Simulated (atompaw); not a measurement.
# Scattering properties, PAW (atompaw) potential for carbon

atompaw 4.2.0.5 input, output lines left out:

```
C 6
LDA-PW scalarrelativistic loggrid 1500 logderivrange -3 5 201
2 2 0 0 0 0
2 1 2
0 0 0
c
v
v
1
2.60 2.60 1.90 1.70
y
0.85
n
y
4.3
n
custom polynom gramschmidtortho sinc
bessel
2.60
2.60
2.60
2.60
```

The phase is arctan(r·u′/u) with u = r·R(r), unwrapped; energies in Ry, scanned from -3 to 5 Ry. A pole is an energy at which the radial function vanishes at the test radius. The pseudo phase is shifted by a multiple of π to meet the all-electron one at the reference energy, and phase errors are pseudo minus all-electron; the curves can meet again beyond the range given. Levels narrower than the energy grid can be missing from the lists of poles.

```
channel  radius (bohr)  reference energy (Ry)  poles, all-electron  poles, pseudo  unbroken range about the reference energy with phases within 0.05 rad  phase error 1 Ry above the reference energy (rad)
      s           2.61                  -1.00          -0.67, 4.76    -0.67, 4.62                                                        the whole range                                             -0.000
      p           2.61                  -0.40          -0.01, 4.53     0.04, 4.53                                                            -0.6 to 0.3                                             +0.069
```

Phases in the p channel:

```
E (Ry)  all-electron  pseudo
 -3.00         1.338   1.351
 -2.52         1.312   1.329
 -2.04         1.276   1.296
 -1.56         1.214   1.240
 -1.08         1.072   1.108
 -0.60         0.240   0.286
 -0.12        -1.482  -1.462
  0.36        -1.740  -1.690
  0.84        -1.904  -1.809
  1.32        -2.161  -1.954
  1.80        -2.883  -2.278
  2.28        -3.980  -3.383
  2.76        -4.382  -4.265
  3.24        -4.539  -4.512
  3.72        -4.624  -4.619
  4.20        -4.681  -4.681
  4.68        -4.726  -4.724
```

Run time: the atompaw run behind this took 1.4 s on one thread (processor not recorded).
